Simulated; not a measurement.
Reactions of C$_{6}$H$_{10}$ (`C=CC(=C)CC`).

Computed with an electronic-structure code on PBE0-D4/def2-TZVP structures; ΔE is electronic, products minus reactants. CCSD(T)/CBS is the MP2 limit (def2-TZVPP, def2-QZVPP) plus CCSD(T) − MP2 in def2-TZVPP, frozen cores. This one scheme is used for every species. Functionals use def2-TZVPP. Elements past krypton have def2 core potentials. For Br, In outer-core shells are correlated without core-valence functions, which leaves a few kJ/mol of doubt a bond. Scalar relativity is left out up to krypton. One conformer a species, not always the lowest.

| reaction | PBE-D4 (kcal/mol) | ωB97M-V (kcal/mol) | B2PLYP (kcal/mol) | HF/CBS(def2) (kcal/mol) |
| --- | --- | --- | --- | --- |
| `C=CC(=C)CC` + `C=C(O)Br` → `C=C(Br)OC` + `C=CC(=C)C` | 7.8 | 8.6 | 7.5 | 6.7 |
| `C=CC(=C)CC` + `C[NH][InH][OH]` → `C[N](C)[InH][OH]` + `C=CC(=C)C` | 4.1 | 5.3 | 4.5 | 5.5 |
| `C=CC(=C)CC` + `OBS` → `C=CSBO` + `C=CCC` | 8.5 | 8.9 | 8.6 | 8.6 |
| `C=CC(=C)CC` + `CCCO` → `CCCOCC` + `C=CC=C` | 8.8 | 8.9 | 7.9 | 5.4 |
| `C=CC(=C)CC` + `[SiH3]NP` → `CCN([SiH3])P` + `C=CC=C` | 7.6 | 8.5 | 8.3 | 8.5 |
| `C=CC(=C)CC` + SiH₄ → `C=CC(=C)[SiH3]` + `CC` | -6.5 | -6.2 | -6.6 | -6.6 |
| `C=CC(=C)CC` → `CC1C=CCC1` | -13.3 | -14.9 | -11.5 | -11.3 |
| `C=CC(=C)CC` + H–F → `C=CC(=C)F` + `CC` | 5.1 | 5.8 | 5.0 | 1.7 |

Problem. Give the CCSD(T)/CBS values in the same order. (Best estimate.)

Solution. The program gave: 8.8, 5.0, 9.4, 9.8, 8.6, -6.1, -13.6, 10.0 kcal/mol.

Largest T1 diagnostic: 0.016, for `C[N](C)[InH][OH]`.

Wall-clock times of runs on species here (2 to 18 atoms): PBE-D4/def2-TZVPP single point (20 runs), 0.2 to 12 s each on 2 to 4 threads, plus one NVIDIA H100 GPU for 5 of the runs; PBE0-D4/def2-TZVP vibrational analysis (15 runs), 1.2 s to 2.9 min each on 2 to 4 threads, plus one NVIDIA H100 GPU for 3 of the runs. They ran on various AMD EPYC and Arm Neoverse processors (where recorded). Some hosts and some GPUs were shared, so the times are rough. The program was a development build.
